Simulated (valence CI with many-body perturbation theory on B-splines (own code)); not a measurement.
At45+: key properties

Computed by relativistic CI+MBPT: four valence electrons over a frozen Dirac-Fock core [Kr], radial functions for each j: 9 s, 9 p, 10 d, 8 f, 5 g, 3 h, 1 i, with the one-electron correlation potential Σ1, the two-electron term Σ2, the three-electron term Σ3, Breit, model QED; selected CI, second order for the rest (own B-spline code, finite nucleus).

The last digits are not significant, and no measured levels were compared; by estimate large intervals hold to a few tenths of a per cent, small ones and those within an open d or f shell to about a per cent. The list stops below the first excitations out of the core. Only levels of the ground parity were solved; by the run's estimate the other parity begins above the list, which can be wrong where configurations are misplaced.

Levels are named by their leading jj configuration (3d3/2^4 stands for four electrons in 3d with j = 3/2), which in mixed levels can hold well under half, so a name can repeat and another be missing.

Rates and lifetimes use the calculated energies. Strong lines usually hold to 10 to 20 %, long lifetimes can be off by a factor of two.

Problem. What is the ground level?

Solution. (4d3/2^4) J=0, composition 60 % 4d4 3P + 25 % 4d4 5D + 14 % 4d4 1S.

Problem. What is the ionisation energy?

Solution. 2374.8 eV; NIST lists 2373 ± 4 eV (theoretical).

Problem. Name the longest-lived excited levels whose lifetime is computed, and their main decay.

Solution. (4d3/2^3 4d5/2) J=3 at 344000 cm⁻¹ lives 10.4 ms, mostly by M1 to (4d3/2^3 4d5/2) J=4; (4d3/2^2 4d5/2^2) J=6 at 631030 cm⁻¹ lives 9.56 ms, mostly by E2 to (4d3/2^3 4d5/2) J=4. The lifetime of (4d3/2^3 4d5/2) J=4 is too uncertain to give, and may be longer.

Problem. How well does LS coupling describe the low levels?

Solution. Among the lowest 20 levels the leading LS term, summed over configurations, holds 48 % on average. For single configurations the figures are 48 % in LS and 98 % in jj coupling. Terms mix most in the J = 4 level at 322420 cm⁻¹, where the leading one holds 28 %.

Timing: the calculation behind this took 1.9 min (wall time) on one thread of Arm Neoverse V2. The host was shared with other jobs, which can slow a run.
